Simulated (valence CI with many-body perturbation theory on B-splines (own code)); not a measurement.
**Level structure of Lv³⁵⁺**

Calculated by relativistic CI+MBPT: three valence electrons over a frozen Dirac-Fock core [Xe] 4f14 5d10, radial functions for each j: 7 s, 7 p, 7 d, 7 f, 4 g, 2 h, with the one-electron correlation potential Σ1, the two-electron term Σ2, the three-electron term Σ3, Breit, model QED; selected CI, second order for the rest, scaled by the run's own slope (own B-spline code, finite nucleus).

The last digits are not significant, and no measured levels were compared; by estimate large intervals hold to a few tenths of a per cent, small ones and those within an open d or f shell to about a per cent. Excitations out of the core, of the other parity, are not computed and may begin above about 176 eV (a cautious bound); beyond it only levels of the ground parity were kept, without lifetimes. The start configuration was taken from a lighter ion of the sequence.

Levels 136 to 148 of 148, with energies above the lowest level, (5f5/2^3) J=9/2. "Leading %" is the weight of the configuration and term that name the level; weights of strongly mixed levels are sums over their largest components and can fall short. In the jj column 3d3/2^4 stands for four electrons in 3d with j = 3/2.

```
No.  Configuration  Term     J  E (eV)  Leading %      g            Leading jj
136          5f²6p   ²H°  11/2  224.85         47  1.137  5f7/2^2 6p3/2 (97 %)
137          5f²6p   ²G°   9/2  225.03         41  1.152  5f7/2^2 6p3/2 (96 %)
138          5f²6p   ²D°   5/2  225.62         40  1.072  5f7/2^2 6p3/2 (99 %)
139          5f²6p   ⁴I°  15/2  225.79         57  1.140  5f7/2^2 6p3/2 (89 %)
140          5f²6p   ²H°  11/2  225.85         43  1.146  5f7/2^2 6p3/2 (97 %)
141          5f²6p   ²F°   7/2  226.27         50  1.148  5f7/2^2 6p3/2 (99 %)
142          5f²6p   ²P°   1/2  227.98         68  0.924  5f7/2^2 6p3/2 (95 %)
143          5f²6p   ²G°   9/2  228.62         48  1.065  5f7/2^2 6p3/2 (95 %)
144          5f²6p   ²F°   7/2  229.06         49  1.227  5f7/2^2 6p3/2 (99 %)
145          5f²6p   ²P°   3/2  229.67         48  1.221  5f7/2^2 6p3/2 (95 %)
146          5f²6p   ²D°   5/2  230.67         54  1.227  5f7/2^2 6p3/2 (98 %)
147          5f²6p   ²P°   3/2  236.02         74  1.317  5f7/2^2 6p3/2 (96 %)
148          6s²6p   ²P°   3/2  260.47         98  1.332     6s^2 6p3/2 (98 %)
```

Where two levels of one J and parity lie close, their mixing, g and order are uncertain.

Time and hardware: the calculation behind this took 1.8 min of wall time on one thread of Intel Xeon at 2.3 GHz. The host was shared with other jobs.
